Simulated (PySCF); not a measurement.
Structure problem from calculated spectra and properties.

Elements present: C, H and N. Monoisotopic mass: 122.0844 u.

* UV, strongest line: among the 10 lowest singlet transitions: S10 at 7.10 eV (175 nm, f = 0.446) [TDDFT CAM-B3LYP/def2-SVPD]
* Polarisability: 101.0 au [CAM-B3LYP/def2-SVPD]
* 13C NMR: chemical shifts (computed TMS as zero) by class: 155.1 (1 C), 150.4 (1 C), 138.6 (1 C), 113.6 (1 C), 104.4 (1 C), 35.7 (2 C) ppm [GIAO PBE/pcSseg-1]
* Dipole: 1.86 D [CAM-B3LYP/def2-SVPD]
* UV, first state: lowest singlet excitation: 4.55 eV (272 nm, f = 0.073) [TDDFT CAM-B3LYP/def2-SVPD]
* Triplet: lowest triplet excitation (Tamm–Dancoff): 3.62 eV [TDA CAM-B3LYP/def2-SVPD]
* Valence photoelectron: vertical ionisation energy: 7.49 eV [ΔSCF CAM-B3LYP/def2-SVPD]
* 1H NMR: chemical shifts (computed TMS as zero) by class: 8.12 (1 H), 7.24 (1 H), 6.29 (1 H), 6.06 (1 H), 3.14 (6 H) ppm [GIAO PBE/pcSseg-1]
* Rotational structure: rotational constants A, B, C: 3.591, 1.274, 0.952 GHz [PBE0-D3(BJ)/def2-SVP]
* NMR, other nuclei: isotropic shieldings of nuclei other than C and H, by class: -33 (1 N), 172 (1 N) ppm [GIAO PBE/pcSseg-1]

Gas-phase values; electronic properties from PySCF, density fitting. Levels stand in brackets. Isolated species at its PBE0-D3(BJ)/def2-SVP geometry, gas phase. NMR values are class means; diastereotopic atoms form classes of their own.

Question: Which formula fits the mass and the elements?

Answer: C7H10N2 (calculated 122.0844). No other formula that holds each of these elements comes within 0.0003 u with a fitting electron parity and a possible valence count.

Question: Propose a structure and show how it fits.

Answer: Numbering: `[CH3:1][N:2]([CH3:3])[c:4]1[cH:5][cH:6][cH:7][cH:8][n:9]1`. Its formula, C7H10N2, gives 4 degrees of unsaturation: 1 ring and 3 π bonds in the structure found (Kekulé form). 7 carbons fall into 6 classes; from least to most shielded: aromatic carbon bearing nitrogen [C4] (155.1 ppm), aromatic CH next to a ring nitrogen [C8] (150.4 ppm), aromatic CH carbon [C6] (138.6 ppm), aromatic CH carbon [C7] (113.6 ppm), aromatic CH carbon [C5] (104.4 ppm), N-methyl carbon [C1/C3] (35.7 ppm, 2 C, up to 2.8 ppm apart in this geometry). Hydrogen classes from least to most shielded: 1 H on an aromatic CH next to a ring nitrogen, C8 (8.12 ppm), 1 H on an aromatic CH carbon, C6 (7.24 ppm), 1 H on an aromatic CH carbon, C7 (6.29 ppm), 1 H on an aromatic CH carbon, C5 (6.06 ppm), 6 H on 2 N-methyl carbons, C1/C3 (3.14 ppm, a mean of values up to 3.2 ppm apart in this geometry). The other shieldings belong to: -33 ppm, pyridine-type nitrogen [N9]; 172 ppm, aniline-type nitrogen [N2]. The first electron is taken from the HOMO, whose largest Löwdin shares are 0.30 on the aniline-type nitrogen, 0.15 on an aromatic CH carbon, 0.12 on an aromatic CH carbon and 0.07 on the pyridine-type nitrogen. The optimised geometry has point group Cs and is an asymmetric top. Structure: `CN(C)c1ccccn1`. Computed isomers that give other values at the same levels: `CCNc1ccccn1` (rotational constant A: 3.935 GHz; this holds for the one conformer computed); `C/N=C\C(C#N)=C(C)C` (lowest singlet excitation: 4.26 eV (291 nm, f = 0.002)); `CN(C)c1cccnc1` (dipole moment: 3.79 D; this holds for the one conformer computed). The assignments are read from this structure; whether some other isomer fits the data as well wasn't checked.

The values belong to the conformer `[CH3:1][N:2]([CH3:3])[c:4]1[cH:5][cH:6][cH:7][cH:8][n:9]1`: C1–N2–C4–C5 0°.

Wall time of the runs with 19 atoms in the input: PBE/pcSseg-1 NMR shielding, 76 s; TDDFT CAM-B3LYP/def2-SVPD (3 runs), 2.6 to 8.4 min each; PBE0-D3(BJ)/def2-SVP geometry optimisation (2 runs), 2.2 to 7.3 min each. They ran on one thread (processor not recorded). The times give a sense of scale, and aren't a controlled comparison.
